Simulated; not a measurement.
**Worked example: SiH(CH3)(OH)(SiH3) + B(CH3)2(SiH3) → SiH(CH3)(SiH3)2 + B(CH3)2(OH)**

Species: SiH(CH3)(OH)(SiH3), singlet; B(CH3)2(SiH3), singlet; SiH(CH3)(SiH3)2, singlet; B(CH3)2(OH), singlet. The partners trade OH for SiH3: Si–OH and B–SiH3 bonds give way to Si–SiH3 and B–OH.

Shapes, held fixed at every level: PBE0-D4/def2-TZVP. Flexible molecules stand in one conformer, not always the lowest. Programs: an electronic-structure code. The zero-point and thermal change to 298 K, harmonic and unscaled (PBE0-D4/def2-TZVP), is +6.1 kJ/mol.

At CCSD(T)/CBS estimate; 1 Eh = 2625.50 kJ/mol:

| species | energy (Eh) |
| --- | --- |
| SiH(CH3)(OH)(SiH3) | -696.247023 |
| B(CH3)2(SiH3) | -395.385824 |
| SiH(CH3)(SiH3)2 | -911.301401 |
| B(CH3)2(OH) | -180.363489 |

Problem. Work out ΔH(298 K) of the reaction at this level.

Solution. 
1. Products less reactants: (-911.301401) + (-180.363489) − [(-696.247023) + (-395.385824)] = -0.032043 Eh = -84.1 kJ/mol.
2. With the thermal change: -84.1 + (+6.1) = -78.0 kJ/mol.

Other levels give -112.4 (CCSD(T)/def2-SVP) to -78.8 kJ/mol (CCSD/def2-TZVPP). No measured value is set beside it here. The CBS estimate extrapolates MP2 from def2-TZVPP and def2-QZVPP and adds CCSD(T) − MP2 in the triple-zeta set, cores frozen. The median of the other levels is -87.1 kJ/mol.

Time and hardware: 24 of the runs behind this (inputs of 11 to 14 atoms) needed 1.4 s to 3.7 min of wall time each (median 4.9 s), on 2 to 4 threads of Arm Neoverse V2 (where recorded). Some hosts were shared with other jobs. The program was a development build.
